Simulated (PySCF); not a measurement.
PySCF input:

```python
from pyscf import gto, scf, dft

mol = gto.M(
    atom='''
    Si    0.10725614   -0.16236848    0.52794214
    F    -0.37054100    1.41778715    0.20037954
    F     1.30399675   -0.24843199   -0.65226300
    F    -1.10029864   -0.91678197   -0.36935988
    ''',
    basis='def2-tzvpd',
    charge=-1,
    spin=0,
    verbose=4,
)

mf = dft.RKS(mol, xc='bp86').density_fit(auxbasis='def2-universal-jkfit')
mf.grids.level = 3
mf.conv_tol = 1e-9
mf.max_cycle = 100
mf.max_memory = 1500
mf.kernel()
if not mf.converged:
    mf = mf.newton()
    mf.kernel(mf.make_rdm1())
mf.analyze()
```

Q: Which total energy does the run end on?

A: -589.42404 Eh (BP86/def2-TZVPD).
